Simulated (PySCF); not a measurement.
Cartesian coordinates in Å; atom numbers follow the order of the lines, from 1:
```xyz
16

N    -1.2033   -1.2175    0.7253
C    -1.4930   -0.1032    0.2342
C    -0.5539    0.9244   -0.3576
C     0.8163    0.4552   -0.3224
C     1.9293   -0.0027   -0.2606
Si    3.6432   -0.6925   -0.1721
C    -2.9546    0.2884    0.2229
Cl   -3.1767    1.7796    1.1755
Cl   -3.9773   -0.9766    0.9071
Cl   -3.4818    0.6031   -1.4507
H    -0.2108   -1.4461    0.7180
H    -0.8526    1.1301   -1.3900
H    -0.6466    1.8573    0.2069
H     4.5109    0.1239   -1.0213
H     4.0660   -0.6401    1.2288
H     3.5774   -2.0745   -0.6529
```

PySCF 2.14 calculation with coordinates at the GFN2-xTB level and PBE0/pcSseg-1 with gauge-including orbitals; a single conformation, gas phase, relativity neglected, averaged over atoms made equivalent by symmetry, fast rotation or ring inversion.

Shifts are taken against calculated references (same method and geometry level): 13C against TMS.

Question: Do the 13C shifts follow the atomic charges (in e)? Tabulate both.

Answer: 
```json
{"atoms": "C2", "hybridisation": "sp2", "δ (ppm)": "171.4", "σ para (ppm)": "-236", "Hirshfeld": "+0.07", "IAO": "+0.17", "Mulliken": "+0.10", "ESP-fitted": "+0.76"}
{"atoms": "C7", "hybridisation": "sp3", "δ (ppm)": "122.9", "σ para (ppm)": "-177", "Hirshfeld": "+0.09", "IAO": "+0.00", "Mulliken": "-0.39", "ESP-fitted": "-0.67"}
{"atoms": "C4", "hybridisation": "sp", "δ (ppm)": "110.2", "σ para (ppm)": "-187", "Hirshfeld": "-0.03", "IAO": "-0.01", "Mulliken": "+0.03", "ESP-fitted": "+0.12"}
{"atoms": "C5", "hybridisation": "sp", "δ (ppm)": "89.5", "σ para (ppm)": "-161", "Hirshfeld": "-0.16", "IAO": "-0.36", "Mulliken": "-0.46", "ESP-fitted": "-0.41"}
{"atoms": "C3", "hybridisation": "sp3", "δ (ppm)": "26.5", "σ para (ppm)": "-97", "Hirshfeld": "-0.07", "IAO": "-0.32", "Mulliken": "-0.05", "ESP-fitted": "-0.38"}
```

Correlation coefficients of δ with charge over these carbons: Hirshfeld +0.63, IAO +0.87, Mulliken +0.19, ESP-fitted +0.62; with the paramagnetic shielding -0.99. With so few points, grouped by hybridisation, these coefficients are fragile. Charge is one influence among several: hybridisation and low-lying excitations act through the paramagnetic term.

Carbons that carry Cl, above all several Cl atoms, come out too deshielded, partly because spin–orbit coupling is missing. Shifts are as computed. Against solution values, carbons near 30 ppm lie about +3 ppm off and those near 130 ppm about +5 ppm; carbons on Cl a further +6 ppm. Of 1211 compounds with measured shifts, 218 miss one by over three times the rms of a fit or turn the order of signals round; such compounds aren't used in these exercises.

The PBE0/pcSseg-1 NMR shielding run behind this (16 atoms in its input) took 59 s on one thread of Arm Neoverse V2, with a peak memory of 1 GiB. The host was shared, so the time is rough.
